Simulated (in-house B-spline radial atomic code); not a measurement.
Inner levels of darmstadtium as electrons are removed. A shift is the extra binding of the orbital against the neutral atom ([Rn] 5f14 6d3/2(4) 6d5/2(5) 7s1). The density at the nucleus is averaged over the nuclear charge. Computed with an all-electron radial atomic-structure program (B-spline basis): Dirac-Hartree-Fock, jj configuration that fills j = l - 1/2 first, finite nuclei.

A number in brackets counts the electrons of a j subshell.

```tsv
ion	configuration	shift of 1s1/2 (eV)	shift of 2p3/2 (eV)	shift of 3s1/2 (eV)	radius of 1s1/2 (bohr)	radius of 2p3/2 (bohr)	radius of 3s1/2 (bohr)	Σ<r²> (bohr²)	change of density at nucleus (bohr⁻³)
Ds83+	[Ar] 3d3/2(4) 3d5/2(5)	6645.08	6429.3	6029.5	0.010165	0.045344	0.10795	0.25341	-363209
Ds84+	[Ar] 3d3/2(4) 3d5/2(4)	6919.19	6690.44	6237.86	0.010165	0.045308	0.10766	0.23791	-353628
Ds85+	[Ar] 3d3/2(4) 3d5/2(3)	7195.73	6953.63	6447.52	0.010165	0.045271	0.10737	0.22271	-343921
Ds86+	[Ar] 3d3/2(4) 3d5/2(2)	?	?	?	?	?	?	?	?
Ds87+	[Ar] 3d3/2(4) 3d5/2(1)	?	?	?	?	?	?	?	?
Ds88+	[Ar] 3d3/2(4)	8039.91	7755.5	7084.26	0.010165	0.045158	0.10651	0.17881	-314034
Ds89+	[Ar] 3d3/2(3)	8346.46	8048.15	7304.77	0.010165	0.045119	0.1062	0.16585	-302140
Ds90+	[Ar] 3d3/2(2)	8655.81	8343.18	7526.66	0.010165	0.045081	0.10589	0.15313	-290089
Ds91+	[Ar] 3d3/2(1)	?	?	?	?	?	?	?	?
Ds92+	[Ne] 3s2 3p6	9282.96	8940.39	7974.56	0.010165	0.045001	0.10526	0.12844	-265510
Ds93+	[Ne] 3s2 3p1/2(2) 3p3/2(3)	9596.5	9203.63	8169.72	0.010164	0.044997	0.10501	0.11201	-251430
Ds94+	[Ne] 3s2 3p1/2(2) 3p3/2(2)	9912.21	9468.4	8365.8	0.010163	0.044961	0.10476	0.095793	-237215
Ds95+	[Ne] 3s2 3p1/2(2) 3p3/2(1)	10230.1	9734.7	8562.78	0.010163	0.044924	0.10451	0.079787	-222864
Ds96+	[Ne] 3s2 3p1/2(2)	10550.1	10002.5	8760.67	0.010162	0.044887	0.10425	0.063988	-208376
Ds97+	[Ne] 3s2 3p1/2(1)	10970.1	10321.8	8980.39	0.010159	0.044825	0.10396	0.052834	-304713
Ds98+	[Ne] 3s2	11393.6	10643	9201.28	0.010157	0.044763	0.10366	0.041843	-402978
Ds99+	[Ne] 3s1	11759.1	10939.4	9437.64	0.010156	0.044712	0.10335	0.029295	-926577
```

Question: Fill in the row of Ds86+.

Answer: shift of 1s1/2 (eV): 7474.7; shift of 2p3/2 (eV): 7218.87; shift of 3s1/2 (eV): 6658.47; radius of 1s1/2 (bohr): 0.010165; radius of 2p3/2 (bohr): 0.045234; radius of 3s1/2 (bohr): 0.10709; Σ<r²> (bohr²): 0.2078; change of density at nucleus (bohr⁻³): -334086.

Question: Fill in the row of Ds87+.

Answer: shift of 1s1/2 (eV): 7756.09; shift of 2p3/2 (eV): 7486.16; shift of 3s1/2 (eV): 6870.72; radius of 1s1/2 (bohr): 0.010165; radius of 2p3/2 (bohr): 0.045196; radius of 3s1/2 (bohr): 0.1068; Σ<r²> (bohr²): 0.19317; change of density at nucleus (bohr⁻³): -324124.

Question: Fill in the row of Ds91+.

Answer: shift of 1s1/2 (eV): 8967.98; shift of 2p3/2 (eV): 8640.59; shift of 3s1/2 (eV): 7749.92; radius of 1s1/2 (bohr): 0.010165; radius of 2p3/2 (bohr): 0.045041; radius of 3s1/2 (bohr): 0.10557; Σ<r²> (bohr²): 0.14066; change of density at nucleus (bohr⁻³): -277879.

Time and hardware: 18 timed runs behind this needed 0.13 to 1.8 s of wall time each (median 0.24 s), on one thread (processor not recorded).
